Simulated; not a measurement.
C2H7InOS can be A, `C[CH](O)[InH][SH]`, or B, `C[O][In]([CH3])[SH]`.

Computed with an electronic-structure code on PBE0-D4/def2-TZVP structures; ΔE is electronic, products minus reactants. CCSD(T)/CBS adds triple-zeta CCSD(T) − MP2 to the extrapolated MP2 energy (def2 sets, frozen cores). DFT in def2-TZVPP. B3LYP here is the variant with VWN-RPA as its local correlation; programs differ in this. def2 core potentials past Kr. For In outer-core shells are correlated without core-valence functions, which leaves a few kJ/mol of doubt a bond. Each species was taken in one conformer, which may not be the lowest.

A:

```xyz
12

C    -0.4937    0.8413   -1.3728
C    -0.6475    0.2765    0.0254
O    -0.2200    1.1875    1.0217
In    0.3207   -1.6820    0.2934
S     1.8049   -1.5858    2.1756
H     0.5565    1.0015   -1.6378
H    -1.0061    1.8063   -1.4527
H    -0.9200    0.1641   -2.1180
H    -1.7088    0.1154    0.2313
H     0.6911    1.4351    0.8400
H     0.2820   -3.1859   -0.5372
H     1.3409   -0.3740    2.5310
```

B:

```xyz
12

C    -1.9789   -0.5692   -0.2833
O    -1.3038    0.6525   -0.1958
In    0.6595    0.8016    0.0918
C     1.8736   -0.9457    0.2648
S     1.1852    3.1141    0.1742
H    -1.3208   -1.4503   -0.2229
H    -2.5228   -0.6376   -1.2344
H    -2.7156   -0.6612    0.5257
H     2.9272   -0.6803    0.1936
H     1.6171   -1.6456   -0.5306
H     1.6852   -1.4210    1.2280
H    -0.1057    3.4427   -0.0110
```

Problem. Which is lower in electronic energy at CCSD(T)/CBS, and by how much? (Estimate.)

Solution. The program gave: B, by 86.7 kJ/mol.

Problem. Give E(B) − E(A) in kJ/mol with CCSD(T)/def2-TZVPP, PBE0-D4, B3LYP-D4, PBE-D4, HF/def2-TZVPP, MP2/def2-TZVPP, r2SCAN-D4. (An estimate is asked.)

Solution. The calculation gave: CCSD(T)/def2-TZVPP -83.8, PBE0-D4 -72.7, B3LYP-D4 -80.8, PBE-D4 -71.4, HF/def2-TZVPP -95.1, MP2/def2-TZVPP -88.8, r2SCAN-D4 -79.4. None reverses the order clearly.

Largest T1 diagnostic: 0.015.

In def2-TZVPP, CCSD(T) changes the Hartree–Fock value by +11.3 kJ/mol (the triples alone add +0.8 kJ/mol) and MP2 changes it by +6.4 kJ/mol. The D4 term adds +4.6 kJ/mol with B3LYP and +2.2 kJ/mol with PBE0; it sums over pairs of atoms, weighted by their polarisabilities, and B3LYP, whose exchange is more repulsive, gets the larger term.

Wall-clock times of runs on species here (12 atoms): B3LYP-D4/def2-TZVPP single point (2 runs), 2.6 to 3 s each; PBE0-D4/def2-TZVPP single point (2 runs), 2.2 to 4.6 s each; r2SCAN-D4/def2-TZVPP single point (2 runs), 2.8 to 5.5 s each; CCSD(T)/def2-TZVPP single point (2 runs), 7.5 to 10 s each; PBE0-D4/def2-TZVP relaxation (2 runs), 35 to 53 s each; PBE0-D4/def2-TZVP vibrational analysis, 90 s. They ran on one NVIDIA H100 GPU, with 2 threads of AMD EPYC 7R13. The hosts and some GPUs were shared, so the times are rough. The program was a development build.
